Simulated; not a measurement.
**Cost against result**

Saddle point of CH$_{4}$BClF$_{2}$, closed shell (CH₃BF₂ ([CH3][B]([F])[F]) + HCl → BClF₂ ([F][B]([F])[Cl]) + CH₄; bonds formed: B1–Cl6, C2–H5; bonds broken: B1–C2, H5–Cl6), PBE0-D4/def2-TZVP structure:

```xyz
9
angstrom
B -0.4419 -0.6994 0.2523
C 0.0557 0.8648 -0.2698
F -1.1078 -1.3459 -0.6998
F -0.9182 -0.6739 1.4935
H 0.9164 -0.2031 -0.0166
Cl 1.4888 -1.6138 0.3658
H 0.5760 1.5133 0.4349
H 0.4273 0.9858 -1.2872
H -0.9964 1.1721 -0.2730
```

Barriers are electronic and count from the start structure reached by relaxing down the imaginary mode.

Basis: as named in each row; cores frozen in the correlated methods. B3LYP uses VWN-RPA correlation. Extrapolation: Hartree–Fock as exp(−7.88 √X), correlation as X^−2.97.

Times are rough, for one single point on 4 threads of a shared host (Intel Xeon).

The estimate by CCSD(T) at an estimated basis limit (MP2 extrapolated from triple and quadruple zeta, plus CCSD(T) − MP2 in triple zeta) is 36.05 kcal/mol.

```
      method       basis  time (s)  barrier (kcal/mol)  method less estimate
          HF      STO-3G   under 1               62.32                 26.27
      PBE-D4      STO-3G   under 1               27.65                 -8.41
       SPW92    def2-SVP   under 1               12.11                -23.94
      PBE-D4    def2-SVP   under 1               21.84                -14.21
    B3LYP-D4       6-31G   under 1               35.71                 -0.35
     PBE0-D4    def2-SVP   under 1               26.62                 -9.43
       SPW92  def2-TZVPP         1               16.94                -19.12
      PBE-D4  def2-TZVPP         2               25.89                -10.16
     BLYP-D4  def2-TZVPP         2               32.54                 -3.51
    B3LYP-D4  def2-TZVPP         2               35.18                 -0.88
     PBE0-D4  def2-TZVPP         2               29.88                 -6.17
     wB97M-V    def2-SVP         2               30.47                 -5.58
    BHLYP-D4  def2-TZVPP         2               40.17                  4.11
CAM-B3LYP-D4  def2-TZVPP         2               36.48                  0.43
   r2SCAN-D4  def2-TZVPP         3               28.12                 -7.94
  r2SCAN0-D4  def2-TZVPP         3               31.11                 -4.95
     CCSD(T)    def2-SVP         4               38.00                  1.95
      B2PLYP  def2-TZVPP         4               36.33                  0.28
  RPA on PBE  def2-TZVPP         4               37.58                  1.52
     wB97X-V  def2-TZVPP         5               35.46                 -0.60
    PBE-QIDH  def2-TZVPP         5               33.06                 -2.99
     wB97M-V  def2-TZVPP         5               34.60                 -1.46
      B97M-V  def2-TZVPP         6               33.46                 -2.60
         MP2  def2-QZVPP        19               33.55                 -2.50
     CCSD(T)  def2-TZVPP        80               36.97                  0.91
```

All methods are single points on the PBE0-D4 structures.

The T1 diagnostic stays at or below 0.012.

Hydrogen chloride, the by-product of chloride precursors, can attack films and sites by steps of this kind.

Labels in which every atom is bracketed show which atoms are joined, not bond orders.
